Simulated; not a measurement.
The numbers below are computed, except where a source is named.
Ga6+, 25 electrons, occupied as [Ne] 3s2 3p(1/2: 1, 3/2: 4) 3d(3/2: 4, 5/2: 4) (not the ground configuration). Level of theory: Dirac Kohn-Sham, BLYP, spin-unpolarised, spherical densities, finite nucleus; Fermi nuclear charge, rms radius 3.9973 fm (a radial shooting solver on a logarithmic mesh with Libxc functionals).

Spin-orbit splittings of the eigenvalues, e(l+1/2) - e(l-1/2), with zeta = 2 splitting/(2l+1) and mean radii in bohr:

| shell | occ. | splitting (eV) | zeta (eV) | <r> j=l-1/2 | <r> j=l+1/2 |
|---|---|---|---|---|---|
| 2p | 6 | 27.73 | 18.49 | 0.1881 | 0.1916 |
| 3p | 5 | 3.946 | 2.630 | 0.6441 | 0.6531 |
| 3d | 8 | 0.5908 | 0.2363 | 0.6764 | 0.6795 |

Run time: the calculation behind this took 0.12 s of wall time on one thread (processor not recorded).
